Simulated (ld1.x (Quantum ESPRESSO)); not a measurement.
Fe: TM pseudisation with PBE, fully relativistic reference atom.

Input for ld1.x (Quantum ESPRESSO) 7.5:

```
&input
   title='Fe', zed=26., rel=2, dft='PBE', iswitch=3,
   config='[Ar] 3d6 4s2 4p0', rel_dist='average',
   nld=5, rlderiv=3.40, eminld=-3.0, emaxld=5.0, deld=0.02
 /
 &inputp
   pseudotype=2, tm=.true., lloc=0,
   nlcc=.true.,
   file_pseudopw='Fe.UPF', file_wfcaegen='ae.wfc', file_wfcncgen='nc.wfc', file_beta='beta', file_chi='chi'
 /
3
4P  2  1   0.00   0.00  3.15  3.15  0.0
3D  3  2   6.00   0.00  1.35  1.35  0.0
4S  1  0   2.00   0.00  2.10  2.10  0.0
 &test
   configts(1)='3d6 4s2 4p0'
 /
```

Command:

```bash
ld1.x < Fe.in > Fe.out
```

The program printed (shortened: banner, matrices, multipoles, cross overlaps and the repeated all-electron block are left out):

```
Program LD1 v.7.5
     --------------------------- All-electron run ----------------------------

     Fe
     dirac relativistic calculation

     atomic number is 26.00
     dft =PBE   lsd =0 sic =0 latt =0  beta=0.20 tr2=1.0E-14
     Exchange-correlation= PBE
                           (   1   4   3   4   0   0   0)
     mesh =1191 r(mesh) = 101.18024 a.u. xmin = -7.00 dx = 0.01250
     1 Ry =  13.60569312 eV, c = 137.03599908

     n l j   nl                  e(Ry)          e(Ha)          e(eV)
     Spin orbit split results
     1 0 0.5 1S 1( 2.00)      -514.3002      -257.1501     -6997.4102
     2 0 0.5 2S 1( 2.00)       -60.2314       -30.1157      -819.4895
     2 1 0.5 2P 1( 2.00)       -51.9329       -25.9664      -706.5824
     2 1 1.5 2P 1( 4.00)       -51.0155       -25.5078      -694.1015
     3 0 0.5 3S 1( 2.00)        -6.9086        -3.4543       -93.9960
     3 1 0.5 3P 1( 2.00)        -4.4880        -2.2440       -61.0623
     3 1 1.5 3P 1( 4.00)        -4.3747        -2.1873       -59.5202
     3 2 1.5 3D 1( 2.40)        -0.5583        -0.2792        -7.5964
     3 2 2.5 3D 1( 3.60)        -0.5471        -0.2736        -7.4443
     4 0 0.5 4S 1( 2.00)        -0.3889        -0.1945        -5.2913
     4 1 0.5 4P 1( 0.00)        -0.0996        -0.0498        -1.3545
     4 1 1.5 4P 1( 0.00)        -0.0964        -0.0482        -1.3112
     Averaged results
     1 0     1S 1( 2.00)      -514.3002      -257.1501     -6997.4102
     2 0     2S 1( 2.00)       -60.2314       -30.1157      -819.4895
     2 1     2P 1( 6.00)       -51.3213       -25.6606      -698.2618
     3 0     3S 1( 2.00)        -6.9086        -3.4543       -93.9960
     3 1     3P 1( 6.00)        -4.4124        -2.2062       -60.0342
     3 2     3D 1( 6.00)        -0.5516        -0.2758        -7.5052
     4 0     4S 1( 2.00)        -0.3889        -0.1945        -5.2913
     4 1     4P 1( 0.00)        -0.0974        -0.0487        -1.3256

     final scf error:  9.2E-15 reached in  32 iterations

     Etot =   -2544.954159 Ry,   -1272.477080 Ha,  -34625.865304 eV

     Ekin =    2580.331492 Ry,    1290.165746 Ha,   35107.198431 eV
     Encl =   -6090.775582 Ry,   -3045.387791 Ha,  -82869.223452 eV
     Eh   =    1076.654073 Ry,     538.327037 Ha,   14648.624919 eV
     Exc  =    -111.164142 Ry,     -55.582071 Ha,   -1512.465202 eV

     normalization and overlap integrals

     s(1S/1S) =  1.000000  <r> =   0.0585  <r2> =    0.0046  r(max) =   0.0385
     s(2S/2S) =  1.000000  <r> =   0.2667  <r2> =    0.0841  r(max) =   0.2213
     s(2P/2P) =  1.000000  <r> =   0.2334  <r2> =    0.0671  r(max) =   0.1790
     s(2P/2P) =  1.000000  <r> =   0.2365  <r2> =    0.0687  r(max) =   0.1812
     s(3S/3S) =  1.000000  <r> =   0.8105  <r2> =    0.7587  r(max) =   0.6990
     s(3P/3P) =  1.000000  <r> =   0.8514  <r2> =    0.8557  r(max) =   0.7078
     s(3P/3P) =  1.000000  <r> =   0.8608  <r2> =    0.8748  r(max) =   0.7167
     s(3D/3D) =  1.000000  <r> =   1.1367  <r2> =    1.7508  r(max) =   0.7078
     s(3D/3D) =  1.000000  <r> =   1.1438  <r2> =    1.7747  r(max) =   0.7167
     s(4S/4S) =  1.000000  <r> =   2.9887  <r2> =   10.4180  r(max) =   2.4095
     s(4P/4P) =  1.000000  <r> =   4.4334  <r2> =   23.7479  r(max) =   3.2933
     s(4P/4P) =  1.000000  <r> =   4.4908  <r2> =   24.3650  r(max) =   3.3348

     ------------------------ End of All-electron run ------------------------

     --------------------- Generating NC pseudopotential ---------------------

      Generating local pot.: lloc=0, matching radius rcloc =   2.1000

      Computing core charge for nlcc:

       r > 0.88 : true rho core
       r < 0.88 : rho core = a sin(br)/r    a=  15.91  b=   2.73

      Integrated core pseudo-charge :   8.47

     Fully relativistic calculation: |psi|^2

     Wfc 4P LC norm =  0.99998640 SC norm =  0.00001352 missing  0.00000008

     Wfc 4P LC norm =  0.99998674 SC norm =  0.00001090 missing  0.00000235

     Wfc 3D LC norm =  0.99981123 SC norm =  0.00018876 missing  0.00000001

     Wfc 3D LC norm =  0.99981278 SC norm =  0.00018707 missing  0.00000015

      Wfc   4P  rcut= 3.133  Using Troullier-Martins method

      Wfc   4P  rcut= 3.133  Using Troullier-Martins method

      Wfc   3D  rcut= 1.339  Using Troullier-Martins method

      Wfc   3D  rcut= 1.339  Using Troullier-Martins method

     ------------------- End of pseudopotential generation -------------------

     Computing logarithmic derivative in   3.39795
     Computing logarithmic derivative in   3.39795
     Computing the partial wave expansion
       no projector for channel:   0
     R is outside the sphere for l=    1 j= 0.50
     R is outside the sphere for l=    1 j= 1.50
     R is outside the sphere for l=    2 j= 1.50
     R is outside the sphere for l=    2 j= 2.50

     ---------------------- Testing the pseudopotential ----------------------

     Fe
     dirac relativistic calculation

     atomic number is 26.00   valence charge is  8.00
     dft =PBE   lsd =0 sic =0 latt =0  beta=0.20 tr2=1.0E-14
     mesh =1191 r(mesh) = 101.18024 xmin = -7.00 dx = 0.01250

     n l  j  nl             e AE (Ry)       e PS (Ry)    De AE-PS (Ry)
     3 2 1.5 3D   1( 2.40)       -0.55832       -0.55831       -0.00002
     3 2 2.5 3D   1( 3.60)       -0.54715       -0.54717        0.00002
     1 0 0.5 4S   1( 2.00)       -0.38890       -0.38890        0.00000
     2 1 0.5 4P   1( 0.00)       -0.09956       -0.09956       -0.00000
     2 1 1.5 4P   1( 0.00)       -0.09637       -0.09637        0.00000

     eps = 2.8E-15  iter = 11

     Etot =   -2544.954159 Ry,   -1272.477080 Ha,  -34625.865304 eV
     Etotps =   -57.015256 Ry,     -28.507628 Ha,    -775.732071 eV

     Ekin =      70.960314 Ry,      35.480157 Ha,     965.464258 eV
     Encl =     -58.696456 Ry,     -29.348228 Ha,    -798.605966 eV
     Ehrt =      39.502697 Ry,      19.751349 Ha,     537.461577 eV
     Ecxc =     -26.889752 Ry,     -13.444876 Ha,    -365.853708 eV
     (Ecc =     -14.522872 Ry,      -7.261436 Ha,    -197.593737 eV)
     Epseu=     -81.892060 Ry,     -40.946030 Ha,   -1114.198233 eV

     ---------------------- End of pseudopotential test ----------------------
```

Generation and configuration tests took about 4 s on one core of a shared server CPU.

Transferability test of the new file with ld1.x, input:

```
&input
   title='Fe', zed=26., rel=2, dft='PBE', iswitch=2,
   config='[Ar] 3d6 4s2 4p0', rel_dist='average'
 /
 &test
   file_pseudo='Fe.UPF', nconf=8,
   configts(1)='3d6 4s2 4p0',
   configts(2)='3d6 4s1 4p0',
   configts(3)='3d6 4s0 4p0',
   configts(4)='3d5 4s0 4p0',
   configts(5)='3d5 4s2 4p1',
   configts(6)='3d6 4s1 4p1',
   configts(7)='3d5 4s2 4p0',
   configts(8)='3d6.5 4s1.5 4p0'
 /
```

```bash
ld1.x < Fe.test.in > Fe.test.out
```

Pseudopotential blocks of its output, shortened (energy terms left out; the distinct warnings before each block abridged to one line each):

```
     BEWARE! Errors in PS-KS equations
     ---------------------- Testing the pseudopotential ----------------------

     n l  j  nl             e AE (Ry)       e PS (Ry)    De AE-PS (Ry)
     3 2 1.5 3D   1( 2.40)       -0.55832       -0.55831       -0.00002
     3 2 2.5 3D   1( 3.60)       -0.54715       -0.54717        0.00002
     1 0 0.5 4S   1( 2.00)       -0.38890       -0.38890        0.00000
     2 1 0.5 4P   1( 0.00)       -0.09956       -0.09956       -0.00000
     2 1 1.5 4P   1( 0.00)       -0.09637       -0.09637        0.00000

     eps = 2.9E-15  iter = 13

     Etot =   -2544.954159 Ry,   -1272.477080 Ha,  -34625.865304 eV
     Etotps =   -57.015256 Ry,     -28.507628 Ha,    -775.732072 eV

     ---------------------- End of pseudopotential test ----------------------

          BEWARE! Errors in PS-KS equations
     ---------------------- Testing the pseudopotential ----------------------

     n l  j  nl             e AE (Ry)       e PS (Ry)    De AE-PS (Ry)
     3 2 1.5 3D   1( 2.40)       -1.17952       -1.17460       -0.00492
     3 2 2.5 3D   1( 3.60)       -1.16818       -1.16333       -0.00484
     1 0 0.5 4S   1( 1.00)       -0.90604       -0.90741        0.00137
     2 1 0.5 4P   1( 0.00)       -0.54335       -0.54443        0.00108
     2 1 1.5 4P   1( 0.00)       -0.53740       -0.53848        0.00108

     eps = 9.2E-15  iter =  9

     Etot =   -2544.312588 Ry,   -1272.156294 Ha,  -34617.136286 eV
     Etotps =   -56.373140 Ry,     -28.186570 Ha,    -766.995648 eV
     dEtot_ae =       0.641571 Ry
     dEtot_ps =       0.642115 Ry,   Delta E=      -0.000544 Ry

     ---------------------- End of pseudopotential test ----------------------

          ---------------------- Testing the pseudopotential ----------------------

     n l  j  nl             e AE (Ry)       e PS (Ry)    De AE-PS (Ry)
     3 2 1.5 3D   1( 2.40)       -1.89708       -1.88890       -0.00817  !
     3 2 2.5 3D   1( 3.60)       -1.88549       -1.87743       -0.00806  !
     1 0 0.5 4S   1( 0.00)       -1.48450       -1.48964        0.00514  !
     2 1 0.5 4P   1( 0.00)       -1.05673       -1.06152        0.00479
     2 1 1.5 4P   1( 0.00)       -1.04790       -1.05277        0.00488

     eps = 4.2E-16  iter =  7

     Etot =   -2543.121675 Ry,   -1271.560837 Ha,  -34600.933078 eV
     Etotps =   -55.179260 Ry,     -27.589630 Ha,    -750.752075 eV
     dEtot_ae =       1.832485 Ry
     dEtot_ps =       1.835996 Ry,   Delta E=      -0.003511 Ry

     ---------------------- End of pseudopotential test ----------------------

          BEWARE! Errors in PS-KS equations
     ---------------------- Testing the pseudopotential ----------------------

     n l  j  nl             e AE (Ry)       e PS (Ry)    De AE-PS (Ry)
     3 2 1.5 3D   1( 2.00)       -3.18395       -3.25980        0.07584  !
     3 2 2.5 3D   1( 3.00)       -3.17088       -3.24642        0.07554  !
     1 0 0.5 4S   1( 0.00)       -2.30035       -2.31208        0.01173  !
     2 1 0.5 4P   1( 0.00)       -1.78255       -1.78659        0.00404
     2 1 1.5 4P   1( 0.00)       -1.76932       -1.77393        0.00462

     eps = 4.9E-15  iter =  7

     Etot =   -2540.606354 Ry,   -1270.303177 Ha,  -34566.710397 eV
     Etotps =   -52.633885 Ry,     -26.316942 Ha,    -716.120482 eV
     dEtot_ae =       4.347805 Ry
     dEtot_ps =       4.381371 Ry,   Delta E=      -0.033566 Ry

     ---------------------- End of pseudopotential test ----------------------

          ---------------------- Testing the pseudopotential ----------------------

     n l  j  nl             e AE (Ry)       e PS (Ry)    De AE-PS (Ry)
     3 2 1.5 3D   1( 2.00)       -1.04413       -1.11565        0.07152  !
     3 2 2.5 3D   1( 3.00)       -1.03160       -1.10275        0.07115  !
     1 0 0.5 4S   1( 2.00)       -0.55026       -0.54873       -0.00152
     2 1 0.5 4P   1( 0.33)       -0.19651       -0.19402       -0.00249
     2 1 1.5 4P   1( 0.67)       -0.19129       -0.18869       -0.00260

     eps = 3.0E-15  iter = 22

     Etot =   -2544.311314 Ry,   -1272.155657 Ha,  -34617.118945 eV
     Etotps =   -56.339382 Ry,     -28.169691 Ha,    -766.536340 eV
     dEtot_ae =       0.642845 Ry
     dEtot_ps =       0.675874 Ry,   Delta E=      -0.033028 Ry

     ---------------------- End of pseudopotential test ----------------------

          ---------------------- Testing the pseudopotential ----------------------

     n l  j  nl             e AE (Ry)       e PS (Ry)    De AE-PS (Ry)
     3 2 1.5 3D   1( 2.40)       -0.68215       -0.68071       -0.00144
     3 2 2.5 3D   1( 3.60)       -0.67088       -0.66948       -0.00140
     1 0 0.5 4S   1( 1.00)       -0.46740       -0.46769        0.00029
     2 1 0.5 4P   1( 0.33)       -0.15842       -0.15850        0.00008
     2 1 1.5 4P   1( 0.67)       -0.15459       -0.15465        0.00007

     eps = 3.5E-15  iter = 11

     Etot =   -2544.652483 Ry,   -1272.326241 Ha,  -34621.760786 eV
     Etotps =   -56.713466 Ry,     -28.356733 Ha,    -771.626013 eV
     dEtot_ae =       0.301677 Ry
     dEtot_ps =       0.301790 Ry,   Delta E=      -0.000113 Ry

     ---------------------- End of pseudopotential test ----------------------

          ---------------------- Testing the pseudopotential ----------------------

     n l  j  nl             e AE (Ry)       e PS (Ry)    De AE-PS (Ry)
     3 2 1.5 3D   1( 2.00)       -1.58997       -1.65514        0.06517  !
     3 2 2.5 3D   1( 3.00)       -1.57738       -1.64221        0.06483  !
     1 0 0.5 4S   1( 2.00)       -1.03265       -1.02961       -0.00304
     2 1 0.5 4P   1( 0.00)       -0.62938       -0.62453       -0.00485
     2 1 1.5 4P   1( 0.00)       -0.62195       -0.61699       -0.00495

     eps = 1.5E-15  iter = 18

     Etot =   -2543.910019 Ry,   -1271.955009 Ha,  -34611.659046 eV
     Etotps =   -55.941967 Ry,     -27.970983 Ha,    -761.129235 eV
     dEtot_ae =       1.044141 Ry
     dEtot_ps =       1.073289 Ry,   Delta E=      -0.029148 Ry

     ---------------------- End of pseudopotential test ----------------------

          ---------------------- Testing the pseudopotential ----------------------

     n l  j  nl             e AE (Ry)       e PS (Ry)    De AE-PS (Ry)
     3 2 1.5 3D   1( 2.60)       -0.40924       -0.39209       -0.01716  !
     3 2 2.5 3D   1( 3.90)       -0.39868       -0.38172       -0.01696  !
     1 0 0.5 4S   1( 1.50)       -0.34829       -0.35174        0.00345
     2 1 0.5 4P   1( 0.00)       -0.08095       -0.08272        0.00177
     2 1 1.5 4P   1( 0.00)       -0.07833       -0.08010        0.00177

     eps = 8.3E-15  iter = 13

     Etot =   -2545.007622 Ry,   -1272.503811 Ha,  -34626.592696 eV
     Etotps =   -57.063146 Ry,     -28.531573 Ha,    -776.383657 eV
     dEtot_ae =      -0.053462 Ry
     dEtot_ps =      -0.047891 Ry,   Delta E=      -0.005572 Ry

     ---------------------- End of pseudopotential test ----------------------
```
